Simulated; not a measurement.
## Nudged elastic band run: CH₄Cl₂Sn

Input:

```yaml
crystal:
  periodic: [false, false, false]
  atoms:
    - { symbol: Sn, position_ang: [0.201547, -0.040269, 0.532043] }
    - { symbol: H, position_ang: [-0.468019, -0.209775, 2.100287] }
    - { symbol: C, position_ang: [2.333733, 0.02704, 0.278917] }
    - { symbol: H, position_ang: [2.763658, -0.940031, 0.574852] }
    - { symbol: H, position_ang: [2.545085, 0.223262, -0.780884] }
    - { symbol: H, position_ang: [2.749104, 0.833254, 0.899652] }
    - { symbol: Cl, position_ang: [-0.699088, 1.942842, -0.396866] }
    - { symbol: Cl, position_ang: [-0.621221, -1.836322, -0.7733] }
basis:
  gaussian: { orbitals: def2-SVP }
hamiltonian:
  xc: b3lyp
  dispersion: d4
neb:
  order_check: false
  images: 4
  f_tol: 0.05
  max_iterations: 60
  climbing: false
  final_atoms:
    - { symbol: Sn, position_ang: [-1.12061702, -0.11716767, 0.36160437] }
    - { symbol: H, position_ang: [1.75039121, 0.08014736, 1.85055399] }
    - { symbol: C, position_ang: [2.23923382, 0.07899274, 0.86263543] }
    - { symbol: H, position_ang: [2.00124783, -0.84820346, 0.32164709] }
    - { symbol: H, position_ang: [1.90865073, 0.94702086, 0.27440098] }
    - { symbol: H, position_ang: [3.32744264, 0.13873359, 1.01327751] }
    - { symbol: Cl, position_ang: [-0.74988121, 1.69825822, -1.18366728] }
    - { symbol: Cl, position_ang: [-0.55166901, -1.97778064, -1.06575108] }
  initial_path:
    images:
      - { positions_ang: [[0.201547, -0.040269, 0.532043], [-0.468019, -0.209775, 2.100287], [2.333733, 0.02704, 0.278917], [2.763658, -0.940031, 0.574852], [2.545085, 0.223262, -0.780884], [2.749104, 0.833254, 0.899652], [-0.699088, 1.942842, -0.396866], [-0.621221, -1.836322, -0.7733]] }
      - { positions_ang: [[0.11980332, -0.03195578, 0.32362797], [0.14287966, -0.12924359, 1.91391574], [2.29982479, 0.02416816, 0.4403698], [2.70429928, -0.97154991, 0.56285885], [2.43804591, 0.35544154, -0.5846245], [2.80872541, 0.71872155, 1.10474225], [-0.89284194, 1.93744091, -0.54563909], [-0.81593743, -1.90302188, -0.78055002]] }
      - { positions_ang: [[0.03805965, -0.02364257, 0.11521294], [0.75377831, -0.04871218, 1.72754448], [2.26591658, 0.02129632, 0.6018226], [2.64494055, -1.00306883, 0.55086569], [2.33100682, 0.48762108, -0.388365], [2.86834682, 0.6041891, 1.30983249], [-1.08659587, 1.93203981, -0.69441217], [-1.01065386, -1.96972175, -0.78780004]] }
      - { positions_ang: [[-0.22637316, -0.0390223, 0.08112521], [1.19746035, 0.0092723, 1.67759788], [2.24701675, 0.03168687, 0.71856629], [2.49245852, -0.98470332, 0.50022471], [2.20371996, 0.63237286, -0.177308], [2.98401455, 0.46528502, 1.3325576], [-1.09675451, 1.88312306, -0.85177243], [-0.99674346, -1.99801348, -0.84629026]] }
      - { positions_ang: [[-0.67349509, -0.07809498, 0.22136479], [1.47392578, 0.04470983, 1.76407594], [2.24312528, 0.05533981, 0.79060086], [2.24685317, -0.91645339, 0.4109359], [2.05618535, 0.78969686, 0.04854649], [3.1557286, 0.30200931, 1.17291755], [-0.92331786, 1.79069064, -1.01771986], [-0.77420623, -1.98789706, -0.95602067]] }
      - { positions_ang: [[-1.12061702, -0.11716767, 0.36160437], [1.75039121, 0.08014736, 1.85055399], [2.23923382, 0.07899274, 0.86263543], [2.00124783, -0.84820346, 0.32164709], [1.90865073, 0.94702086, 0.27440098], [3.32744264, 0.13873359, 1.01327751], [-0.74988121, 1.69825822, -1.18366728], [-0.55166901, -1.97778064, -1.06575108]] }
```

Run as:

```bash
$ dft run input.yaml --threads 2 --pin off --max-ram 3072MiB --backend cpu --events-out ev --progress --plain --runs-dir out
```

Output, in part (warnings, iteration lines, the closing report on the highest movable image, with atoms numbered from 0):

```
NEB end point (image 0): max|allowed force component| = 8.926e-3 eV/Å (the criterion of neb.relax_end_points is 1.000e-2)
NEB end point (image 5): max|allowed force component| = 2.342e-2 eV/Å (the criterion of neb.relax_end_points is 1.000e-2)
NEB iter   1: max|band force component| = 3.714e0 eV/Å  barrier→ = 3.7193 eV  barrier← = 4.6800 eV  Δτ_max = 0.2000 Å  (160 SCF iters)
NEB iter   2: max|band force component| = 1.286e0 eV/Å  barrier→ = 2.5741 eV  barrier← = 3.5348 eV  Δτ_max = 0.1990 Å  (115 SCF iters)
NEB iter   3: max|band force component| = 6.982e-1 eV/Å  barrier→ = 2.1530 eV  barrier← = 3.1138 eV  Δτ_max = 0.2000 Å  (114 SCF iters)
NEB iter   4: max|band force component| = 2.606e0 eV/Å  barrier→ = 1.5784 eV  barrier← = 2.5392 eV  Δτ_max = 0.1027 Å  (116 SCF iters)
NEB iter   5: max|band force component| = 5.119e-1 eV/Å  barrier→ = 1.3584 eV  barrier← = 2.3191 eV  Δτ_max = 0.0857 Å  (115 SCF iters)
NEB iter   6: max|band force component| = 3.350e-1 eV/Å  barrier→ = 1.4584 eV  barrier← = 2.4192 eV  Δτ_max = 0.2000 Å  (115 SCF iters)
NEB iter   7: max|band force component| = 4.656e-1 eV/Å  barrier→ = 1.9053 eV  barrier← = 2.8660 eV  Δτ_max = 0.1004 Å  (114 SCF iters)
NEB iter   8: max|band force component| = 5.174e-1 eV/Å  barrier→ = 2.1262 eV  barrier← = 3.0869 eV  Δτ_max = 0.0501 Å  (114 SCF iters)
NEB iter   9: max|band force component| = 2.691e-1 eV/Å  barrier→ = 2.2764 eV  barrier← = 3.2371 eV  Δτ_max = 0.0996 Å  (117 SCF iters)
NEB iter  10: max|band force component| = 3.186e-1 eV/Å  barrier→ = 2.6394 eV  barrier← = 3.6001 eV  Δτ_max = 0.0500 Å  (119 SCF iters)
NEB iter  11: max|band force component| = 4.147e-1 eV/Å  barrier→ = 2.7357 eV  barrier← = 3.6965 eV  Δτ_max = 0.0250 Å  (114 SCF iters)
NEB iter  12: max|band force component| = 3.900e-1 eV/Å  barrier→ = 2.7403 eV  barrier← = 3.7011 eV  Δτ_max = 0.0512 Å  (113 SCF iters)
NEB iter  13: max|band force component| = 6.550e-1 eV/Å  barrier→ = 2.7410 eV  barrier← = 3.7017 eV  Δτ_max = 0.0997 Å  (113 SCF iters)
NEB iter  14: max|band force component| = 9.648e-1 eV/Å  barrier→ = 2.6485 eV  barrier← = 3.6092 eV  Δτ_max = 0.0960 Å  (114 SCF iters)
NEB iter  15: max|band force component| = 9.188e-1 eV/Å  barrier→ = 2.4740 eV  barrier← = 3.4348 eV  Δτ_max = 0.0950 Å  (113 SCF iters)
NEB iter  16: max|band force component| = 6.516e-1 eV/Å  barrier→ = 2.2254 eV  barrier← = 3.1862 eV  Δτ_max = 0.0987 Å  (114 SCF iters)
NEB iter  17: max|band force component| = 6.709e-1 eV/Å  barrier→ = 1.8590 eV  barrier← = 2.8197 eV  Δτ_max = 0.1003 Å  (119 SCF iters)
NEB iter  18: max|band force component| = 4.045e-1 eV/Å  barrier→ = 1.7425 eV  barrier← = 2.7032 eV  Δτ_max = 0.1006 Å  (118 SCF iters)
NEB iter  19: max|band force component| = 4.147e-1 eV/Å  barrier→ = 1.5710 eV  barrier← = 2.5318 eV  Δτ_max = 0.0497 Å  (117 SCF iters)
NEB iter  20: max|band force component| = 3.453e-1 eV/Å  barrier→ = 1.4804 eV  barrier← = 2.4411 eV  Δτ_max = 0.0498 Å  (118 SCF iters)
NEB iter  21: max|band force component| = 2.147e-1 eV/Å  barrier→ = 1.3701 eV  barrier← = 2.3308 eV  Δτ_max = 0.0499 Å  (118 SCF iters)
NEB iter  22: max|band force component| = 1.930e-1 eV/Å  barrier→ = 1.2287 eV  barrier← = 2.1895 eV  Δτ_max = 0.0499 Å  (117 SCF iters)
NEB iter  23: max|band force component| = 1.335e-1 eV/Å  barrier→ = 1.0604 eV  barrier← = 2.0211 eV  Δτ_max = 0.0499 Å  (119 SCF iters)
NEB iter  24: max|band force component| = 1.769e-1 eV/Å  barrier→ = 0.9094 eV  barrier← = 1.8701 eV  Δτ_max = 0.0250 Å  (111 SCF iters)
NEB iter  25: max|band force component| = 2.286e-1 eV/Å  barrier→ = 0.8495 eV  barrier← = 1.8103 eV  Δτ_max = 0.0503 Å  (109 SCF iters)
NEB iter  26: max|band force component| = 7.919e-2 eV/Å  barrier→ = 0.8200 eV  barrier← = 1.7808 eV  Δτ_max = 0.1005 Å  (118 SCF iters)
NEB iter  27: max|band force component| = 2.627e-1 eV/Å  barrier→ = 0.7175 eV  barrier← = 1.6782 eV  Δτ_max = 0.0502 Å  (115 SCF iters)
NEB iter  28: max|band force component| = 1.314e-1 eV/Å  barrier→ = 0.6569 eV  barrier← = 1.6177 eV  Δτ_max = 0.0502 Å  (115 SCF iters)
NEB iter  29: max|band force component| = 1.035e-1 eV/Å  barrier→ = 0.6022 eV  barrier← = 1.5629 eV  Δτ_max = 0.0502 Å  (117 SCF iters)
NEB iter  30: max|band force component| = 1.576e-1 eV/Å  barrier→ = 0.5444 eV  barrier← = 1.5051 eV  Δτ_max = 0.1007 Å  (116 SCF iters)
NEB iter  31: max|band force component| = 2.290e-1 eV/Å  barrier→ = 0.4265 eV  barrier← = 1.3873 eV  Δτ_max = 0.1008 Å  (112 SCF iters)
NEB iter  32: max|band force component| = 3.059e-1 eV/Å  barrier→ = 0.3365 eV  barrier← = 1.2972 eV  Δτ_max = 0.1009 Å  (114 SCF iters)
NEB iter  33: max|band force component| = 2.961e-1 eV/Å  barrier→ = 0.2380 eV  barrier← = 1.1987 eV  Δτ_max = 0.1009 Å  (115 SCF iters)
NEB iter  34: max|band force component| = 2.724e-1 eV/Å  barrier→ = 0.1551 eV  barrier← = 1.1159 eV  Δτ_max = 0.0995 Å  (114 SCF iters)
NEB iter  35: max|band force component| = 1.118e-1 eV/Å  barrier→ = 0.1469 eV  barrier← = 1.1076 eV  Δτ_max = 0.1097 Å  (116 SCF iters)
NEB iter  36: max|band force component| = 7.932e-2 eV/Å  barrier→ = 0.0487 eV  barrier← = 1.0094 eV  Δτ_max = 0.0632 Å  (114 SCF iters)
NEB iter  37: max|band force component| = 5.663e-2 eV/Å  barrier→ = 0.0930 eV  barrier← = 1.0538 eV  Δτ_max = 0.2000 Å  (116 SCF iters)
NEB iter  38: max|band force component| = 4.750e-1 eV/Å  barrier→ = 0.6893 eV  barrier← = 1.6501 eV  Δτ_max = 0.1007 Å  (115 SCF iters)
NEB iter  39: max|band force component| = 4.134e-1 eV/Å  barrier→ = 1.0538 eV  barrier← = 2.0145 eV  Δτ_max = 0.1005 Å  (110 SCF iters)
NEB iter  40: max|band force component| = 5.202e-1 eV/Å  barrier→ = 1.5633 eV  barrier← = 2.5241 eV  Δτ_max = 0.0498 Å  (110 SCF iters)
NEB iter  41: max|band force component| = 3.764e-1 eV/Å  barrier→ = 1.7078 eV  barrier← = 2.6685 eV  Δτ_max = 0.1002 Å  (116 SCF iters)
NEB iter  42: max|band force component| = 7.761e-1 eV/Å  barrier→ = 2.2277 eV  barrier← = 3.1885 eV  Δτ_max = 0.0980 Å  (116 SCF iters)
NEB iter  43: max|band force component| = 6.635e-1 eV/Å  barrier→ = 2.3708 eV  barrier← = 3.3316 eV  Δτ_max = 0.1286 Å  (114 SCF iters)
NEB iter  44: max|band force component| = 2.772e-1 eV/Å  barrier→ = 2.0246 eV  barrier← = 2.9853 eV  Δτ_max = 0.1196 Å  (117 SCF iters)
NEB iter  45: max|band force component| = 3.519e-1 eV/Å  barrier→ = 2.0944 eV  barrier← = 3.0551 eV  Δτ_max = 0.0405 Å  (110 SCF iters)
NEB iter  46: max|band force component| = 7.013e-2 eV/Å  barrier→ = 2.0755 eV  barrier← = 3.0363 eV  Δτ_max = 0.0110 Å  (104 SCF iters)
NEB iter  47: max|band force component| = 2.738e-2 eV/Å  barrier→ = 2.0724 eV  barrier← = 3.0331 eV  Δτ_max = 0.0000 Å  (205 SCF iters)
Total energy: -31973.63538590 eV, -1175.0094279232 hartree
Atom 0 at    -0.711005    -0.133969     0.538935 Å, force    -2.247783     0.003372    -0.104749 eV/Å
Atom 1 at     0.771178    -0.411640     1.309417 Å, force     3.597549     0.355669    -0.769028 eV/Å
Atom 2 at     2.179197    -0.030040     0.462311 Å, force    -0.179945    -0.264752     0.704281 eV/Å
Atom 3 at     2.618916    -0.236940     1.442951 Å, force     0.517467     0.087780    -0.168293 eV/Å
Atom 4 at     2.513617    -0.718673    -0.348513 Å, force    -0.857674    -0.247359     0.655710 eV/Å
Atom 5 at     2.370690     1.005328     0.086115 Å, force    -0.944678    -0.304208     0.686921 eV/Å
Atom 6 at    -0.503525     2.243425     0.199136 Å, force     0.059091     0.220581    -0.481129 eV/Å
Atom 7 at    -0.434268    -1.717490    -1.255652 Å, force     0.055973     0.148917    -0.523713 eV/Å
Dipole moment:     0.395235    -0.151871     0.458668 e Å
```

The forces met the threshold. The profile has 2 maxima (images 2, 4) with wells between them (image 3): this band takes more than one step, which may be the mechanism or a detour left from its start path. Neighbouring images differ by up to 3.0 eV, so the band resolves the path poorly. No image climbed, so the highest image needn't sit at the top of the path. The orbitals stay closed-shell, which can raise the energy where a bond breaks towards radicals; this wasn't checked here.

Final band (atoms are numbered from 1 in the order of the input):

| image | path coordinate (Å) | energy (kJ/mol) | Sn1–H2 (Å) | Sn1–C3 (Å) | H2–C3 (Å) |
| --- | --- | --- | --- | --- | --- |
| 0 | 0.00 | 0.0 | 1.71 | 2.15 | 3.35 |
| 1 | 1.83 | 0.2 | 1.71 | 2.15 | 3.37 |
| 2 | 3.66 | 200.0 | 1.69 | 2.89 | 1.69 |
| 3 | 5.49 | -92.6 | 3.11 | 3.40 | 1.10 |
| 4 | 7.32 | -89.1 | 2.87 | 3.50 | 1.10 |
| 5 | 9.16 | -92.7 | 3.24 | 3.40 | 1.10 |

Time of the run: 11 min on 2 threads of Intel(R) Xeon(R) Platinum 8375C CPU @ 2.90GHz (Ice Lake) (shared host), peak memory 0.24 GiB.
